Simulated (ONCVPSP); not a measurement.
# What the settings do to the ONCV potential of Fr

Base potential:

| Property | Result |
| --- | --- |
| Element | francium |
| Generator | ONCVPSP 4.0.1 |
| Type | optimised norm-conserving Vanderbilt (ONCV) |
| Functional | revPBE |
| Relativity | scalar-relativistic |
| Frozen core | [Xe] 4f14 5d10 |
| Valence charge | 9 |
| Reference configuration | 6s2 6p6 7s0.5 7p0.5 |
| Partial waves | 6s+7s: rc 3.20 bohr, ncon 4, nbas 9, qcut 4.2 1/bohr, 2 projectors; 6p+7p: rc 4.00 bohr, ncon 4, nbas 8, qcut 3.8 1/bohr, 2 projectors; d scattering state at 0.29 Ha: rc 4.25 bohr, ncon 4, nbas 7, qcut 2.2 1/bohr, 2 projectors, debl 3.7 Ha |
| Local potential | polynomial inside 2.40 bohr (lpopt 5, dvloc0 0 Ha) |
| Core correction | Teter function, fcfact 5.25, rcfact 1.4 |

In the d channel the program set the typed energies aside and used 0.050, 3.750 Ha.

All-electron outer shells of the reference configuration (revPBE, scalar-relativistic, ld1.x):

```tsv
shell	level (eV)	outermost node (bohr)	outermost maximum (bohr)
5d	-58.38	0.47	0.90
6s	-29.21	0.88	1.58
6p	-12.95	1.01	1.93
7s	-2.50	2.12	4.52
7p	-0.96	2.79	7.18
```

Cutoffs, loose and tight: the cutoffs (Ha) at which the residual kinetic energy of the hardest occupied pseudo-wave falls to 1 and 0.1 mHa per electron. They do not see the model core or the augmentation charge, which bear on the density cutoff. Test errors are all-electron minus pseudo excitation energies from the reference, over the configurations 6s2 6p6 7s1 7p0; 6s2 6p6 7s0 7p0; 6s2 6p6 7s0.5 7p0; 6s1 6p6 7s1 7p0. A dash means not determined; rows that change the core or the reference have their own tests.

```csv
change,outcome,"cutoff, loose","cutoff, tight",bound ghosts,GHOST(+) flags above zero,largest test error (meV)
base,"generated, projector energies reset by the program",4.8 Ha,6.2 Ha,none,d,-189
p: rc 3.34,"generated, projector energies reset by the program",4.8 Ha,6.2 Ha,none,d,-210
p: rc 3.56,"generated, projector energies reset by the program",4.8 Ha,6.2 Ha,none,d,-201
p: rc 4.06,"generated, projector energies reset by the program",4.8 Ha,6.2 Ha,none,d,-188
p: rc 4.4,"generated, projector energies reset by the program",4.8 Ha,6.2 Ha,none,d,-181
p: rc 5.02,"generated, projector energies reset by the program",4.8 Ha,6.2 Ha,none,d,-165
p: rc 5.34,"generated, projector energies reset by the program",4.8 Ha,6.2 Ha,none,d,-171
p: rc 5.7,"generated, projector energies reset by the program",4.8 Ha,6.2 Ha,none,"p, d",-188
```

Question: What comes out with this change to the base: p: rc 2.92?

Answer: outcome: generated, projector energies reset by the program; cutoff, loose: 4.8 Ha; cutoff, tight: 6.2 Ha; bound ghosts: none; GHOST(+) flags above zero: d; largest test error (meV): -232.

Reading the sweep of the p radius (base included, trends over the rows without a ghost): The loose cutoff stays near 4.8 Ha. The median size of the test errors (rows with all tests solved) is not monotonic: lowest 0.3 meV at 4.06 bohr, highest 3.7 meV at 5.7 bohr.

Timing: 9 timed runs behind this took 7.1 to 11 s of wall time each (median 7.6 s), on one thread (processor not recorded).
